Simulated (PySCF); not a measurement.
# Bond curve of AtCl

Set-up: basis At def2-SVP with ECP60, Cl def2-SVP; scalar-relativistic core potentials; PySCF 2.14. Energies in eV from At + Cl in their ground configurations at the same level. State: ¹Σ⁺ (singlet), closed shell.

Curves on a restricted Hartree–Fock reference rise too fast on stretching and do not dissociate correctly.

```csv
R (Å),RHF-CCSD,RHF-CCSD(T),RHF-SCS-MP2,LDA
2.120,,,-0.169,-1.729
2.219,-0.887,-0.969,-0.981,-2.456
2.317,-1.341,-1.430,-1.429,-2.838
2.391,-1.512,-1.608,-1.594,-2.963
2.465,-1.578,-1.681,-1.654,-2.991
2.539,-1.567,-1.679,-1.636,-2.946
2.638,-1.467,-1.594,-1.526,-2.808
2.761,-1.260,-1.408,-1.301,-2.560
2.909,-0.953,-1.137,-0.969,-2.208
3.106,,,-0.508,-1.725
```

Q: Put a parabola through the three lowest points of the RHF-CCSD curve and estimate Re, k and ωe (reduced mass 29.98 u; 1 eV/Å² = 0.16022 mdyn/Å; ωe = 1302.8·√(k/μ) cm⁻¹).

A: Through R = 2.391, 2.465, 2.539 Å the second-order coefficient is 7.03 eV/Å², so Re ≈ 2.491 Å, k ≈ 2.25 mdyn/Å and ωe ≈ 357 cm⁻¹. A polynomial fit of higher order to the unrounded RHF-CCSD energies gives Re = 2.489 Å, k = 2.04 mdyn/Å, ωe = 340 cm⁻¹; anharmonicity and rounding make the difference.

The higher-order fit for each curve: RHF-CCSD: Re = 2.489 Å, ωe = 340 cm⁻¹, De = 1.58 eV; RHF-CCSD(T): Re = 2.498 Å, ωe = 329 cm⁻¹, De = 1.69 eV; RHF-SCS-MP2: Re = 2.481 Å, ωe = 347 cm⁻¹, De = 1.66 eV; LDA: Re = 2.452 Å, ωe = 354 cm⁻¹, De = 2.99 eV.

Correlated steps freeze 9 core orbitals. Correlated levels converge slowly with the basis: in double zeta they bind strong bonds too weakly, by up to about 1 eV, and carry superposition errors of some tenths. These are scalar-relativistic numbers at best; spin–orbit coupling would shift them, the dissociation energy most. Where the molecule has an RHF reference, its open-shell atoms are computed with UHF.
